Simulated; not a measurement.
`C[Se][AsH2]` + `CO[SiH2]F` → `CO[SiH](F)[Se]C` + `[AsH3]`  (formal exchange of groups at the Se–As bond)

Computed with an electronic-structure code on PBE0-D4/def2-TZVP structures; ΔE is electronic, products minus reactants. CCSD(T)/CBS is the MP2 limit (def2-TZVPP, def2-QZVPP) plus CCSD(T) − MP2 in def2-TZVPP, frozen cores. Functionals use def2-TZVPP. B3LYP here is the variant with VWN-RPA as its local correlation; programs differ in this. For As, Se outer-core shells are correlated without core-valence functions, which leaves a few kJ/mol of doubt a bond. Scalar relativity is left out up to krypton. One conformer a species, not always the lowest.

`C[Se][AsH2]`:

Z-matrix (Å, degrees):
```
C
Se 1 1.952
H 1 1.088 2 110.6
H 1 1.090 2 106.0 3 -118.5
H 1 1.088 2 110.6 3 122.9
As 2 2.371 1 96.4 3 -61.9
H 6 1.523 2 96.1 1 133.1
H 6 1.523 2 95.9 1 -134.3
```

`CO[SiH2]F`:

```xyz
9

C     1.215   -0.412   -0.495
O     0.304    0.646   -0.283
Si   -1.125    0.510    0.473
F    -2.167   -0.320   -0.410
H     0.933   -0.992   -1.378
H     2.205    0.017   -0.658
H     1.263   -1.084    0.369
H    -1.651    1.877    0.641
H    -0.977   -0.243    1.742
```

`CO[SiH](F)[Se]C`:

Cartesian coordinates in Å:
```
C -1.884 1.554 -0.818
O -1.447 0.285 -1.256
Si -0.075 -0.456 -0.812
F -0.042 -1.813 -1.639
Se -0.081 -0.808 1.413
C 1.845 -1.141 1.571
H -1.217 2.345 -1.174
H -2.880 1.725 -1.228
H -1.937 1.603 0.274
H 1.150 0.292 -1.184
H 2.075 -2.154 1.254
H 2.401 -0.417 0.978
H 2.094 -1.015 2.622
```

`[AsH3]`:

Cartesian coordinates in Å:
```
As 0.184 0.248 -0.556
H 0.518 -1.167 -0.108
H 0.569 0.824 0.799
H -1.271 0.095 -0.135
```

| level | ΔE (kJ/mol) |
| --- | --- |
| B3LYP-D4 | -25.0 |
| SCS-MP2/def2-TZVPP | -24.1 |

Question: What does CCSD(T)/CBS give? (Best estimate.)

Answer: The calculation gave: -30.7 kJ/mol. The listed levels differ from it by 5.7, 6.6 kJ/mol.

Largest T1 diagnostic among the species: 0.011.

In def2-TZVPP, CCSD(T) changes the Hartree–Fock value by −10.3 kJ/mol (the triples alone add −0.9 kJ/mol) and MP2 changes it by −9.2 kJ/mol. The D4 term adds −5.5 kJ/mol with B3LYP and −3.3 kJ/mol with PBE0; it sums over pairs of atoms, weighted by their polarisabilities, and B3LYP, whose exchange is more repulsive, gets the larger term.

CCSD(T)/CBS has its own doubt, a few kJ/mol and more with outer-core shells, so smaller differences from it don't rank the levels.

Wall times of runs on species here (4 to 13 atoms): PBE0-D4/def2-TZVPP single point (4 runs), 0.35 to 3.1 s each on 2 to 4 threads, plus one NVIDIA H100 GPU for one of the runs; MP2/def2-QZVPP single point (3 runs), 9 to 22 s each on 2 to 4 threads, plus one NVIDIA H100 GPU for one of the runs; PBE0-D4/def2-TZVP relaxation (4 runs), 1.4 s to 1.7 min each on 2 to 4 threads, plus one NVIDIA H100 GPU for one of the runs; CCSD(T)/def2-QZVPP single point, 2.5 min on 2 threads. They ran on AMD EPYC 7R13 or Intel Xeon Platinum 8488C (where recorded). Some hosts and some GPUs were shared with other jobs. The program was a development build.
